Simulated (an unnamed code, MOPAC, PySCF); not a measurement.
C₄H₁₀OTe, SMILES `C(CC)C[Te]O`, neutral singlet in the gas phase. In the def2 sets core potentials replace the inner electrons of Te.

Cartesian coordinates (Å):
SMILES: CCCC[Te]O
```xyz
16

C     -1.9726     1.1168    -0.5574
C     -1.1979    -0.1981    -0.4812
C      0.1196    -0.0682     0.2911
C      0.9027    -1.3722     0.3556
Te     2.8555    -1.1292     1.3055
O      3.3691     0.4802     0.1875
H     -2.9108     1.0021    -1.1227
H     -1.3759     1.9001    -1.0536
H     -2.2313     1.4866     0.4487
H     -0.9846    -0.5641    -1.5013
H     -1.8246    -0.9739    -0.0056
H      0.7518     0.6970    -0.1913
H     -0.0836     0.2935     1.3145
H      0.3878    -2.1430     0.9529
H      1.0873    -1.7840    -0.6471
H      3.1074     1.2563     0.7043
```
Charge 0, multiplicity 1.

All levels are single points at this geometry (B3LYP-D3(BJ)/def2-SVP); Pople sets use spherical d functions. Orbital energies aren't observables, and empty levels follow the basis.

AM1 in MOPAC gives HOMO (eV) = -7.10.

Problem. Estimate the HOMO (eV) from each of these levels: B3LYP-D3(BJ)/def2-TZVP in the unnamed code; CAM-B3LYP-D3(BJ)/def2-TZVP in the unnamed code; PBE-D3(BJ)/def2-TZVP in the unnamed code; B3LYP/6-31G* (LANL2DZ on Te) in PySCF; HF/6-31G* (LANL2DZ on Te) in PySCF; PM3 in MOPAC; PM6 in MOPAC; PM7 in MOPAC.

Solution. 
| level | HOMO (eV) |
|---|---|
| B3LYP-D3(BJ)/def2-TZVP in the unnamed code | -5.78 |
| CAM-B3LYP-D3(BJ)/def2-TZVP in the unnamed code | -7.27 |
| PBE-D3(BJ)/def2-TZVP in the unnamed code | -4.90 |
| B3LYP/6-31G* (LANL2DZ on Te) in PySCF | -5.69 |
| HF/6-31G* (LANL2DZ on Te) in PySCF | -8.30 |
| PM3 in MOPAC | -8.93 |
| PM6 in MOPAC | -8.58 |
| PM7 in MOPAC | -7.60 |
